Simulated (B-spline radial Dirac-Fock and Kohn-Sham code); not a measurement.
Two-hole binding energies of Cf²⁺

System: californium as Cf²⁺, 1s2 2s2 2p6 3s2 3p6 3d10 4s2 4p6 4d10 4f14 5s2 5p6 5d10 5f10 6s2 6p6.

Input file task.json (cfg lists n, l and occupation; rrms is the nuclear radius in fm):

```json
{"items": [{
  "Z": 98,
  "q": 2,
  "cfg": [[1, 0, 2], [2, 0, 2], [2, 1, 6], [3, 0, 2], [3, 1, 6], [3, 2, 10], [4, 0, 2], [4, 1, 6], [4, 2, 10], [4, 3, 14], [5, 0, 2], [5, 1, 6], [5, 2, 10], [5, 3, 10], [6, 0, 2], [6, 1, 6]],
  "A": 251,
  "rrms": 5.8435,
  "do": ["binding", "quiet", "double"]
}]}
```

Launch: `python xray_run.py task.json out`

The computed values come from an atomic code on a B-spline grid: Dirac-Fock ΔSCF + Breit + QED. U is the two-hole binding energy less the two single-hole energies, the effective repulsion of the holes after relaxation. Each two-hole energy is an average over J within one jj subconfiguration.

```
          holes  E(a) (eV)  E(b) (eV)  E(ab) (eV)  U (eV)
           1s⁻²   134954.9   134954.9    272201.4  2291.6
   1s⁻¹ 2p3/2⁻¹   134954.9    19925.1    155364.3   484.3
   1s⁻¹ 3p3/2⁻¹   134954.9     5145.5    140259.4   159.1
   1s⁻¹ 3d3/2⁻¹   134954.9     4505.5    139614.7   154.4
           2s⁻²    26039.0    26039.0     52436.1   358.0
   2s⁻¹ 2p1/2⁻¹    26039.0    25127.3     51515.2   348.8
2p1/2⁻¹ 2p3/2⁻¹    25127.3    19925.1     45420.9   368.5
   2s⁻¹ 3d3/2⁻¹    26039.0     4505.5     30693.7   149.2
2p3/2⁻¹ 3p1/2⁻¹    19925.1     6373.7     26452.5   153.7
2p3/2⁻¹ 3d3/2⁻¹    19925.1     4505.5     24581.0   150.5
        3p1/2⁻²     6373.7     6373.7     12862.9   115.4
3p1/2⁻¹ 3p3/2⁻¹     6373.7     5145.5           ?       ?
        4d5/2⁻²      955.6      955.6      1948.8    37.5
        5p3/2⁻²      278.8      278.8       577.9    20.3
```

Problem. Give the missing two-hole energy and U.

Solution. E(ab) = 11614.1 eV and U = 94.9 eV.
